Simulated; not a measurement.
Consider the redistribution: `[CH3][GeH]([CH3])[CH3]` + `[NH2][GaH2]` → `[CH3][GeH2][CH3]` + `[CH3][GaH][NH2]`.

Isolated molecules relaxed with PBE0-D4/def2-TZVP; ΔE leaves out vibrations. CCSD(T)/CBS is the MP2 limit (def2-TZVPP, def2-QZVPP) plus CCSD(T) − MP2 in def2-TZVPP, frozen cores. DFT in def2-TZVPP. For Ga, Ge outer-core shells are correlated without core-valence functions, which leaves a few kJ/mol of doubt a bond. Scalar relativity is left out up to krypton. Each species was taken in one conformer, which may not be the lowest.

```
        level  ΔE (kJ/mol)
         BLYP         -5.6
       r2SCAN         -2.9
    CAM-B3LYP         -3.8
HF/def2-TZVPP         -1.6
```

Question: What does CCSD(T)/CBS give? (An estimate is asked.)

Answer: The calculation gave: -5.1 kJ/mol. The listed levels differ from it by -0.5, 2.2, 1.3, 3.5 kJ/mol.

Largest T1 diagnostic among the species: 0.014.

Leaving LDA and LC-ωPBE aside and taking each functional with its dispersion term where it has one, the values, not all of them listed here, spread over 4.8 kJ/mol, from B2PLYP to B97M-V.

CCSD(T)/CBS has its own doubt, a few kJ/mol and more with outer-core shells, so smaller differences from it don't rank the levels.

Wall times of runs on species here (6 to 14 atoms): LC-wPBE/def2-TZVPP single point (3 runs), 0.45 to 5 s each; PBE0-D4/def2-TZVP vibrational analysis (4 runs), 11 s to 4.2 min each. They ran on 2 to 4 threads of AMD EPYC 9R45 or Intel Xeon Platinum 8488C (where recorded). Some hosts were shared, so the times are rough. The program was a development build.
